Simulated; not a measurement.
Values are calculated unless marked as measured or tabulated.
Q: The mean radii <r> (bohr) of the occupied orbitals of an atom or ion are listed with their occupations. Code: a radial shooting solver on a logarithmic mesh with Libxc functionals. Model: scalar-relativistic Kohn-Sham, LB94 model potential, spin-polarised, spherical densities, finite nucleus; Fermi nuclear charge, rms radius of each element as measured or else 0.836 A^(1/3) + 0.57 fm.

| orbital | occ. | <r> |
|---|---|---|
| 1s | 2 | 0.01408 |
| 2s | 2 | 0.05914 |
| 2p | 6 | 0.05477 |
| 3s | 2 | 0.1525 |
| 3p | 6 | 0.1562 |
| 3d | 10 | 0.1419 |
| 4s | 2 | 0.3319 |
| 4p | 6 | 0.3563 |
| 4d | 10 | 0.3700 |
| 4f | 14 | 0.3680 |
| 5s | 2 | 0.6912 |
| 5p | 6 | 0.7759 |
| 5d | 10 | 0.9006 |

Name the element and its charge. Open shells, if any, are filled with parallel spins first.

A: Z = 90, thorium, charge +12: Th12+ in [Xe] 4f14 5d10. The 1s radius gives Z: for a bare nucleus <r> = (2 gamma + 1)/(2Z) with gamma = sqrt(1 - (Z/c)^2), 0.01393 bohr for Z = 90, and screening makes it slightly larger (0.01408 here). The occupations add up to 78, and the charge is Z minus that.

Time and hardware: the calculation behind this took 0.29 s of wall time on one thread (processor not recorded).
